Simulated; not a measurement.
Problem. Species: Ds. Configuration: [Rn] 5f14 6d9 7s1 (a chosen configuration; the ground configuration is not known). All-electron calculation, Dirac Kohn-Sham, PBE, spin-unpolarised, spherical densities, finite nucleus; open shells are shared between the two j in proportion to 2j + 1; Fermi nuclear charge, rms radius 6.05 fm (estimated from 0.836 A^(1/3) + 0.57 fm). Program: a radial shooting solver on a logarithmic mesh with Libxc functionals. Some entries of the table are withheld. Estimate them.

orbital  occ.  eigenvalue (hartree)  <1/r> (bohr^-1)
1s1/2       2             -6695.405            177.5
2s1/2       2             -1347.929            47.25
2p1/2       2             -1312.741            47.81
2p3/2       4             -953.1722            28.13
3s1/2       2             -358.9667            16.63
3p1/2       2             -341.6903              (1)
3p3/2       4             -255.1461              (2)
3d3/2       4             -227.8868              (3)
3d5/2       6             -212.7517              (4)
4s1/2       2             -101.1699            7.087
4p1/2       2             -92.74191            7.011
4p3/2       4             -68.27970            5.230
4d3/2       4             -55.10239            5.062
4d5/2       6             -51.07283            4.774
4f5/2       6             -33.75839            4.557
4f7/2       8             -32.58242            4.449
5s1/2       2                   (5)            3.264
5p1/2       2             -21.78369            3.162
5p3/2       4             -14.90037            2.471
5d3/2       4              -9.45741            2.265
5d5/2       6              -8.47223            2.146
6s1/2       2              -4.30102            1.428
6p1/2       2                   (6)            1.312
5f5/2       6              -2.12838            1.751
5f7/2       8              -1.93155            1.704
6p3/2       4                   (7)            1.009
7s1/2       1              -0.29503           0.4821
6d3/2     3.6              -0.26835           0.7120
6d5/2     5.4              -0.17985           0.6457

Solution. 
(1) 3p1/2 <1/r> (bohr^-1): 16.67
(2) 3p3/2 <1/r> (bohr^-1): 11.44
(3) 3d3/2 <1/r> (bohr^-1): 11.34
(4) 3d5/2 <1/r> (bohr^-1): 10.53
(5) 5s1/2 eigenvalue (hartree): -25.51026
(6) 6p1/2 eigenvalue (hartree): -3.00625
(7) 6p3/2 eigenvalue (hartree): -1.66572

Time and hardware: the calculation behind this took 0.21 s on one thread (processor not recorded).
